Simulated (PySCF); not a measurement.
`CC[C@@H]1[SiH2][SiH2][C@H]1F`, C4H11FSi2

Molfile (atoms numbered from 1):
```
C4H11FSi2
     RDKit          3D

 18 18  0  0  0  0  0  0  0  0999 V2000
    2.4711    0.0544   -0.3499 C   0  0  0  0  0  0  0  0  0  0  0  0
    1.2297   -0.6017    0.2396 C   0  0  0  0  0  0  0  0  0  0  0  0
   -0.0173   -0.2798   -0.5737 C   0  0  2  0  0  0  0  0  0  0  0  0
   -0.6339    1.5512   -0.6373 Si  0  0  0  0  0  4  0  0  0  0  0  0
   -2.6410    0.3858   -0.4331 Si  0  0  0  0  0  4  0  0  0  0  0  0
   -1.2965   -0.9681   -0.0579 C   0  0  1  0  0  0  0  0  0  0  0  0
   -1.4946   -2.2031   -0.6637 F   0  0  0  0  0  0  0  0  0  0  0  0
    2.3395    1.1344   -0.3966 H   0  0  0  0  0  0  0  0  0  0  0  0
    3.3477   -0.1621    0.2567 H   0  0  0  0  0  0  0  0  0  0  0  0
    2.6538   -0.3115   -1.3581 H   0  0  0  0  0  0  0  0  0  0  0  0
    1.0896   -0.2534    1.2674 H   0  0  0  0  0  0  0  0  0  0  0  0
    1.3735   -1.6862    0.2749 H   0  0  0  0  0  0  0  0  0  0  0  0
    0.1437   -0.6386   -1.5962 H   0  0  0  0  0  0  0  0  0  0  0  0
   -0.2039    2.2688   -1.8419 H   0  0  0  0  0  0  0  0  0  0  0  0
   -0.1597    2.3287    0.5150 H   0  0  0  0  0  0  0  0  0  0  0  0
   -3.5780    0.5485    0.6835 H   0  0  0  0  0  0  0  0  0  0  0  0
   -3.4224    0.0294   -1.6179 H   0  0  0  0  0  0  0  0  0  0  0  0
   -1.2102   -1.1904    1.0126 H   0  0  0  0  0  0  0  0  0  0  0  0
  1  2  1  0
  2  3  1  0
  3  4  1  0
  4  5  1  0
  5  6  1  0
  6  7  1  0
  6  3  1  0
  1  8  1  0
  1  9  1  0
  1 10  1  0
  2 11  1  0
  2 12  1  0
  3 13  1  6
  4 14  1  0
  4 15  1  0
  5 16  1  0
  5 17  1  0
  6 18  1  1
M  END
```

Method: TDDFT wB97X-D/def2-SVPD circular dichroism and optical rotation, one conformer, gas phase (PySCF). Geometry: GFN2-xTB.

The molecule is flexible and this is one conformer; a measurement averages over conformers.

Stereocentres: C3 S, C6 R.

**Question.** What is the specific rotation at 633, 589.3, 546, 436, 405, 365, 355 nm?

**Answer.** [α] in deg dm⁻¹ (g/mL)⁻¹:
| λ (nm) | origin-invariant length gauge | modified velocity gauge | length gauge (centre of mass) | isotropic polarisability (au) |
| --- | --- | --- | --- | --- |
| 633 | -44.3 | -17.4 | -45.0 | 105.8 |
| 589.3 | -51.0 | -19.4 | -51.8 | 106.3 |
| 546 | -59.2 | -21.6 | -60.1 | 106.9 |
| 436 | -90.4 | -26.0 | -92.1 | 109.4 |
| 405 | -102.9 | -25.1 | -105.0 | 110.5 |
| 365 | -121.1 | -18.1 | -124.0 | 112.5 |
| 355 | -125.7 | -14.3 | -129.0 | 113.2 |

**Question.** And for the mirror image at 589.3 nm?

**Answer.** +51.0 deg dm⁻¹ (g/mL)⁻¹ (origin-invariant length gauge): the same size and the opposite sign.

**Question.** What is the molar rotation [Φ] = [α]·M/100 of the geometry above at 589.3 nm?

**Answer.** With M = 134.30 g/mol, -68.5 deg cm² dmol⁻¹ (origin-invariant length gauge).

The first excitation lies at 6.13 eV (202 nm) with R = +3.1 × 10⁻⁴⁰ esu² cm² (velocity form).

Timing: the PySCF run behind this (18 atoms in its input) took 2.5 min of wall time on one thread of Arm Neoverse V1, with a peak memory of 1.1 GiB. The host was shared, so the time is rough.
